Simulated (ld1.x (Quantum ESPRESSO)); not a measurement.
# Building the TM potential for Ge (PBEsol, fully relativistic).

Ge, norm-conserving Troullier–Martins (Kleinman–Bylander form), made with ld1.x (Quantum ESPRESSO) 7.5 (PBEsol, fully relativistic). Core [Ar], reference 3d10 4s2 4p2. Waves: 4s (bound): rc 1.90 bohr; 4p (bound): rc 1.60 bohr; 3d (bound): rc 0.60 bohr. Local part: all-electron potential smoothed inside 0.90 bohr (lloc = -1). Core correction: Bessel-smoothed model core inside 0.55 bohr.

Open shells are filled in proportion to 2j + 1 (rel_dist='average').

All-electron outer shells of the reference configuration (PBEsol, scalar-relativistic, ld1.x):

| shell | level (eV) | outermost node (bohr) | outermost maximum (bohr) |
| --- | --- | --- | --- |
| 3s | -168.12 | 0.26 | 0.54 |
| 3p | -115.43 | 0.23 | 0.54 |
| 3d | -29.31 | – | 0.50 |
| 4s | -11.74 | 0.77 | 1.75 |
| 4p | -3.90 | 0.82 | 2.22 |

What the tests gave:

```
Ghost test          : ghost state, extra bound levels that the all-electron valence spectrum of the same l lacks: s at -167.9 eV; a true bound ghost makes a file unfit for plane-wave use (spherical-Bessel basis up to 400 Ry, 20 bohr box)
Configuration tests : 2 of 7 tests not solved or not reliable; not counted: 3d9 4s2 4p3 (solver errors, printed error -2357 eV); 3d9 4s2 4p2 (solver errors, printed error -2500 eV)
```

Generation and tests took about 2.2 s on one core of a shared server CPU.
